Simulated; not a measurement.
Reactions of `CC(F)CF`.

Program: an electronic-structure code. Geometries: PBE0-D4/def2-TZVP. ΔE: electronic, gas phase. CCSD(T)/CBS is the MP2 limit (def2-TZVPP, def2-QZVPP) plus CCSD(T) − MP2 in def2-TZVPP, frozen cores. This one scheme is used for every species, atoms too. Functionals use def2-TZVPP. No spin–orbit coupling; open shells (•) take unrestricted orbitals. Spin–orbit coupling would lower the free atoms: a little for C, F. For Ge outer-core shells are correlated without core-valence functions, so the limit isn't a true one: a few kJ/mol of doubt a bond, and 10 to 20 or more in all where bonds break to atoms. Scalar relativity is left out up to krypton. Each species was taken in one conformer, which may not be the lowest.

```tsv
reaction	PBE0-D4 (eV)	CCSD(T)/CBS(def2) (eV)
`CC(F)CF` + `NB(N)O` → `CNB(N)O` + `FCCF`	0.54	0.58
`CC(F)CF` + `[SiH3]S` → `CC(F)S[SiH3]` + `CF`	0.26	0.27
`CC(F)CF` → `CC(F)F` + `[CH2]` (triplet)	4.10	4.16
`CC(F)CF` → 3 C• + 2 F• + 6 H•	44.66	44.44
`CC(F)CF` + CH₃NH₂ → `CNC(C)F` + `CF`	-0.07	-0.05
`CC(F)CF` + `[NH2][GeH2][OH]` → `[OH][GeH2][NH]CF` + `CCF`	-0.03	0.01
`CC(F)CF` + HCl → `FCC(F)Cl` + CH₄	0.21	0.25
`CC(F)CF` → `FCCF` + `[CH2]` (triplet)	4.66	4.71
`CC(F)CF` + H₂ → `CCCF` + H–F	-0.93	-0.98
`CC(F)CF` → `C[C](F)CF`• + H•	4.29	4.58
```

Largest T1 diagnostic: 0.014, for `C[C](F)CF`•.

Wall times of runs on species here (2 to 13 atoms): PBE0-D4/def2-TZVPP single point (21 runs), 0.05 to 4.4 s each; CCSD(T)/def2-TZVPP single point (21 runs), 0.1 s to 9.5 min each. They ran on 2 to 4 threads of various AMD EPYC, Arm Neoverse and Intel Xeon processors (where recorded). Some hosts were shared, so the times are rough. The program was a development build.
